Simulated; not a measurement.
C₇H₈Cl₂Pt⁺, that is Pt(nbd)Cl2 with one electron fewer. The state is a doublet with charge 1. Geometry PBE-D4/def2-SVP, that of the neutral singlet; atoms count from 1.

```
atom    x (Å)    y (Å)    z (Å)
 Pt1  -1.7648  -0.0655   0.0857
  C2  -0.0707   0.6139   1.2405
  C3  -0.0236  -0.7991   1.1320
  C4   0.8282  -1.1029  -0.1253
  C5   1.8424   0.0684  -0.0895
  C6   0.7527   1.1616   0.0486
  C7  -0.1920   0.7912  -1.1215
  C8  -0.1449  -0.6218  -1.2300
  H9  -0.3749   1.1951   2.1225
 H10  -0.2841  -1.5269   1.9135
 H11   1.2086  -2.1337  -0.2222
 H12   2.5248   0.0240   0.7846
 H13   2.4318   0.1599  -1.0254
 H14   1.0634   2.2181   0.1119
 H15  -0.5799   1.4949  -1.8715
 H16  -0.4891  -1.2271  -2.0805
Cl17  -3.4496   0.0003  -1.5061
Cl18  -3.2783  -0.2502   1.8326
```

In the def2 sets Pt takes a core potential; there is no spin–orbit coupling.

Question: Estimate the Mulliken populations from the PBE0/def2-TZVP orbitals of the program.

Answer: 
```json
{"atom": "Pt1", "charge (e)": "0.70", "spin (α − β)": "0.29", "d electrons": "8.25"}
{"atom": "C2", "charge (e)": "-0.24", "spin (α − β)": "0.00", "d electrons": "–"}
{"atom": "C3", "charge (e)": "-0.24", "spin (α − β)": "0.00", "d electrons": "–"}
{"atom": "C4", "charge (e)": "0.10", "spin (α − β)": "0.01", "d electrons": "–"}
{"atom": "C5", "charge (e)": "-0.29", "spin (α − β)": "0.00", "d electrons": "–"}
{"atom": "C6", "charge (e)": "0.10", "spin (α − β)": "0.01", "d electrons": "–"}
{"atom": "C7", "charge (e)": "-0.24", "spin (α − β)": "0.00", "d electrons": "–"}
{"atom": "C8", "charge (e)": "-0.24", "spin (α − β)": "0.00", "d electrons": "–"}
{"atom": "H9", "charge (e)": "0.22", "spin (α − β)": "0.00", "d electrons": "–"}
{"atom": "H10", "charge (e)": "0.22", "spin (α − β)": "0.00", "d electrons": "–"}
{"atom": "H11", "charge (e)": "0.20", "spin (α − β)": "0.00", "d electrons": "–"}
{"atom": "H12", "charge (e)": "0.17", "spin (α − β)": "0.00", "d electrons": "–"}
{"atom": "H13", "charge (e)": "0.17", "spin (α − β)": "0.00", "d electrons": "–"}
{"atom": "H14", "charge (e)": "0.20", "spin (α − β)": "0.00", "d electrons": "–"}
{"atom": "H15", "charge (e)": "0.22", "spin (α − β)": "0.00", "d electrons": "–"}
{"atom": "H16", "charge (e)": "0.22", "spin (α − β)": "0.00", "d electrons": "–"}
{"atom": "Cl17", "charge (e)": "-0.12", "spin (α − β)": "0.35", "d electrons": "–"}
{"atom": "Cl18", "charge (e)": "-0.12", "spin (α − β)": "0.35", "d electrons": "–"}
```
Mulliken values depend strongly on the basis.

Question: Where does the spin sit?

Answer: Summed by element: Pt 0.29, C 0.01, H 0.00, Cl 0.70, of 1 unpaired in all. Largest on single atoms: Cl18 0.35, Cl17 0.35, Pt1 0.29.

Question: And the Mayer bond orders between heavy atoms (over 0.3)?

Answer: Pt1–C2 0.54 (2.16 Å); Pt1–C3 0.54 (2.16 Å); Pt1–C7 0.54 (2.16 Å); Pt1–C8 0.54 (2.16 Å); Pt1–Cl17 0.87 (2.32 Å); Pt1–Cl18 0.87 (2.32 Å); C2–C3 1.28 (1.42 Å); C2–C6 0.93 (1.55 Å); C3–C4 0.93 (1.55 Å); C4–C5 0.97 (1.55 Å); C4–C8 0.93 (1.55 Å); C5–C6 0.97 (1.55 Å); C6–C7 0.93 (1.55 Å); C7–C8 1.28 (1.42 Å).
